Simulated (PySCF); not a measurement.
Precursor series Zr Cl-CH3. Isolated molecules, 0 K electronic values unless said otherwise. One relaxed conformer stands for each flexible species; it need not be the lowest.

The dipole moment from two functionals at the same geometries (BP86-D3(BJ)/def2-SVP), both in PySCF: PBE-D3(BJ)/def2-TZVP and TPSSh-D3(BJ)/def2-TZVP. 

```json
[
 {"species": "0 of 4 Cl replaced by CH3 ([Zr(Cl)4])", "PBE-D3(BJ)/def2-TZVP (D)": "0.00"},
 {"species": "3 of 4 Cl replaced by CH3 ([Zr(Cl)(CH3)3])", "PBE-D3(BJ)/def2-TZVP (D)": "1.71"},
 {"species": "4 of 4 Cl replaced by CH3 ([Zr(CH3)4])", "PBE-D3(BJ)/def2-TZVP (D)": "0.00"}
]
```

**Question.** What does TPSSh-D3(BJ)/def2-TZVP give for each?

**Answer.** 
- 0 of 4 Cl replaced by CH3 ([Zr(Cl)4]): 0.00
- 3 of 4 Cl replaced by CH3 ([Zr(Cl)(CH3)3]): 1.72
- 4 of 4 Cl replaced by CH3 ([Zr(CH3)4]): 0.00
Over these rows, drawn at random from the members with no instability flagged (it was tested for open shells, ions and some series alone), PBE minus TPSSh-D3(BJ): mean 0.00 D, from -0.01 D to 0.00 D.
